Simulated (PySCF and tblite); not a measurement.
The numbers below are computed, except where a source is named.
## Conformers and averaged properties: C₆H₈BrF, numbered as in [CH2:1]=[C:2]([CH3:3])/[C:4]([F:5])=[CH:6]\[CH2:7][Br:8]

Geometries GFN2-xTB; weights from CAM-B3LYP-D3(BJ)/pcSseg-1 (IEF-PCM, cyclohexane) energies and GFN2-xTB thermal corrections, with symmetry numbers and mirror pairs. Conformers within 3 kcal/mol (GFN2-xTB free energy) were kept, 10 at most. GIAO shieldings: CAM-B3LYP/pcSseg-1 (IEF-PCM, cyclohexane). Shifts are against TMS (¹H), TMS (¹³C) at the same level; of two unlike H on one atom, a is the less shielded. Codes: tblite and PySCF.

Torsions listed: C3–C2–C4–F5, C4–C6–C7–Br8. Of a mirror pair one member is shown.

| conformer | shape | symmetry | E(GFN2) kcal/mol | E(DFT) kcal/mol | G(298.15 K) kcal/mol | weight % | dipole D |
| --- | --- | --- | --- | --- | --- | --- | --- |
| 1 | 39°, -101° | C1 (pair) | 0.00 | 0.00 | 0.00 | 77.8 | 2.45 |
| 2 | 46°, 116° | C1 (pair) | 0.65 | 1.28 | 0.87 | 17.8 | 2.60 |
| 3 | 162°, 96° | C1 (pair) | 1.03 | 1.35 | 1.70 | 4.4 | 2.35 |

Weights (%) against temperature:

```json
{"T (K)": "250", "1": "84.2", "2": "12.9", "3": "2.9", "S(mix) cal/mol/K": "2.40"}
{"T (K)": "273.15", "1": "81.0", "2": "15.3", "3": "3.6", "S(mix) cal/mol/K": "2.53"}
{"T (K)": "298.15", "1": "77.8", "2": "17.8", "3": "4.4", "S(mix) cal/mol/K": "2.65"}
{"T (K)": "323.15", "1": "74.7", "2": "20.1", "3": "5.1", "S(mix) cal/mol/K": "2.75"}
{"T (K)": "373.15", "1": "69.3", "2": "24.2", "3": "6.5", "S(mix) cal/mol/K": "2.92"}
```

Averaged shifts at 298.15 K. ¹H: 5.89 (H6, 1H), 5.86 (H1a, 1H), 5.83 (H1b, 1H), 4.31 (H7, 2H), 2.12 (H3, 3H) ppm. ¹³C: 179.1 (C4), 147.8 (C2), 131.1 (C1), 117.9 (C6), 44.0 (C7), 22.8 (C3) ppm.

Coordinates of conformer 1 (Å):

```xyz
16

C    -0.793    1.413    0.048
C    -0.920    0.095    0.167
C    -1.966   -0.553    1.023
C    -0.056   -0.836   -0.567
F    -0.717   -1.911   -1.060
C     1.264   -0.802   -0.758
C     2.174    0.233   -0.229
Br    2.641    1.566   -1.625
H    -1.438    2.082    0.592
H    -0.085    1.874   -0.617
H    -2.578    0.198    1.516
H    -2.606   -1.188    0.412
H    -1.498   -1.184    1.779
H     1.712   -1.592   -1.344
H     3.130   -0.192    0.071
H     1.729    0.807    0.581
```

Coordinates of conformer 2 (Å):

```xyz
16

C    -0.665   -1.139   -1.117
C    -0.925   -0.201   -0.214
C    -2.054    0.777   -0.339
C    -0.127   -0.069    1.013
F    -0.876    0.054    2.136
C     1.197   -0.043    1.154
C     2.169   -0.069    0.042
Br    3.195    1.624    0.008
H    -1.254   -1.226   -2.014
H     0.117   -1.867   -0.983
H    -2.630    0.589   -1.240
H    -2.709    0.700    0.528
H    -1.665    1.794   -0.369
H     1.605    0.077    2.148
H     1.694   -0.145   -0.934
H     2.921   -0.847    0.169
```

Spin–orbit effects of the heavy atoms on shieldings are missing. At a carbon that bears Br the missing effect is some 10 ppm, beside I tens of ppm. Shifts are unscaled: against experiment ¹³C can be off by 15 ppm or more and ¹H by 0.8 ppm.

Search and properties took 3.9 min on 1 thread of Arm Neoverse N1, shared host (rough), launched as `OMP_NUM_THREADS=1 python ens_run.py task.json out`.
